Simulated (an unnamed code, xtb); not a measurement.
One start relaxed at several levels (xtb for GFN2-xTB, else the unnamed code in def2-TZVP; the unnamed code runs unrestricted): Ge3H7 (intended: SMILES [GeH3][GeH][GeH3]), torsions set: Ge1-Ge2-Ge3-H8 = 60 deg, H4-Ge1-Ge2-Ge3 = 120 deg.

```xyz
10

Ge     0.1602     1.5898    -1.2311
Ge     0.3184    -0.8467    -0.9728
Ge    -0.5173    -1.4886     1.2490
H      1.4583     2.3274    -1.4856
H     -0.4290     2.3052    -0.0359
H     -0.7272     2.0411    -2.3642
H      1.8684    -0.9387    -0.6594
H     -1.9511    -1.1346     1.5630
H      0.2509    -0.8816     2.4042
H     -0.4315    -2.9737     1.5330
```
Charge 0, spin multiplicity 2.

Saddle points are followed down their imaginary modes. Bonds are judged by distance (1.2 times the sum of covalent radii, 1.32 for bridging hydrogen, 1.5 where pieces are held stiffly; atoms across a flat four-ring of two O, N, S or halogen bridges, and doubly bridged s-block atoms, are not joined).

The multiplicity alone is fixed; the levels may sit in different spatial states.

| level | first stationary point | lowering from it (kcal/mol) | final structure | point group | Ge–Ge bonds (Å) | Ge–H bonds (Å) | lowest mode (cm⁻¹) | rough cost (core-s, shared machine) |
|---|---|---|---|---|---|---|---|---|
| GFN2-xTB | minimum | 0.0 | same bonds | Cs | 2.453 | 1.509 to 1.580 | 36 | - |
| PBE | first-order saddle, 58i cm⁻¹ | 0.4 | same bonds | Cs | 2.442 | 1.547 to 1.562 | 58 | 1000 |
| PBE0 | first-order saddle, 62i cm⁻¹ | 0.4 | same bonds | Cs | 2.424 | 1.537 to 1.547 | 60 | 3000 |

GFN2-xTB: This xTB method has no spin polarisation; the multiplicity only sets the occupations.
PBE, PBE0: At the end point <S²> = 0.75.
